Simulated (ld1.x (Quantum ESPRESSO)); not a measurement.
# Transferability test, PAW potential for antimony

* Element: Sb (Z = 51)
* Generator: ld1.x (Quantum ESPRESSO) 7.5
* Type: PAW
* Functional: BLYP
* Relativity: scalar-relativistic
* Frozen core: [Ar] 3d10
* Valence charge: 23
* Reference configuration: 4s2 4p6 4d10 5s1 5p4
* Partial waves: 4s (bound): rcut 1.10, rcutus 1.40 bohr; 5s (bound): rcut 1.10, rcutus 1.40 bohr; 4p (bound): rcut 1.40, rcutus 1.55 bohr; 5p (bound): rcut 1.40, rcutus 1.55 bohr; 4d (bound): rcut 0.85, rcutus 1.10 bohr; 4d channel at -0.15 Ry: rcut 0.85, rcutus 1.10 bohr
* Local potential: all-electron potential smoothed inside 1.00 bohr (lloc = -1)
* Core correction: Bessel-smoothed model core inside 0.95 bohr
* Augmentation charge: PSQ, radius 0.65 bohr

Energies are relative to the spin-unpolarised reference configuration 4s2 4p6 4d10 5s1 5p4; without spin polarisation the order of configurations can differ from experiment. The frozen-core shift is the all-electron ΔE with the core orbitals held at their reference shape minus the fully relaxed ΔE.

Its overlap operator is not positive definite in a basis up to 400 Ry (lowest eigenvalue p -0.25), so the file is unfit for use: the generalised eigenproblem breaks down once the basis is large enough, and its test numbers describe a broken file.

| valence configuration | charge | ΔE all-electron (eV) | error AE − PS (meV) | frozen-core shift (meV) |
| --- | --- | --- | --- | --- |
| 4s2 4p6 4d10 5s2 5p3 | 0 | -8.161 | +0.8 | -0.3 |
| 4s2 4p6 4d10 5s2 5p2 | +1 | 0.036 | -1.2 | +1.2 |
| 4s2 4p6 4d10 5s2 5p1 | +2 | 15.949 | -3.9 | +4.1 |
| 4s2 4p6 4d9 5s2 5p4 | 0 | 22.883 | +89 | -5.7 |
| 4s2 4p6 4d10 5s2 5p0 | +3 | 40.419 | -10 | +8.5 |
| 4s2 4p6 4d10 5s0 5p5 | 0 | 8.391 | +0.1 | +0.1 |
| 4s2 4p6 4d10 5s1 5p3 | +1 | 8.796 | -0.9 | +1.4 |

A variational frozen-core shift is positive and of second order in the change. This column holds negative values, so the frozen-core run of ld1.x carries numerical noise or an error of first order here, and the column gives no more than the rough size of the effect.

The ghost test of this file was not conclusive.

Timing: the calculation behind this took 8.3 s of wall time on one thread (processor not recorded).
